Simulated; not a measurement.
Input:

```yaml
crystal:
  periodic: [false, false, false]
  atoms:
    - { symbol: Al, position_ang: [0.0, 0.0, 0.0] }
    - { symbol: H, position_ang: [0.0, 0.0, 1.91] }
    - { symbol: F, position_ang: [1.4635, 0.0, -0.845] }
    - { symbol: Cl, position_ang: [-1.9312, 0.0, -1.115] }
    - { symbol: F, position_ang: [-0.2549, -1.8712, 0.6275] }
    - { symbol: H, position_ang: [-0.1367, -1.0036, 1.7645] }
basis:
  gaussian: { orbitals: def2-SVP }
hamiltonian:
  xc: blyp
relax:
  f_tol: 0.15
  max_steps: 25
  restrain:
    - { distance: [0, 4], at: 1.69, k: 30.0 }
    - { distance: [5, 1], at: 0.66, k: 30.0 }
    - { distance: [0, 1], at: 2.76, k: 30.0 }
    - { distance: [5, 4], at: 2.12, k: 30.0 }
```

Command:

```bash
$ dft run input.yaml --threads 1 --pin off --max-ram 2048MiB --backend cpu --events-out ev --progress --plain --runs-dir out
```

Hardware: 1 thread of Arm Neoverse N1 (shared host).

Task: Roughly how long does this run take, and how much memory?

Result: 28 s, with a peak of 0.13 GiB, for 8 ionic steps.
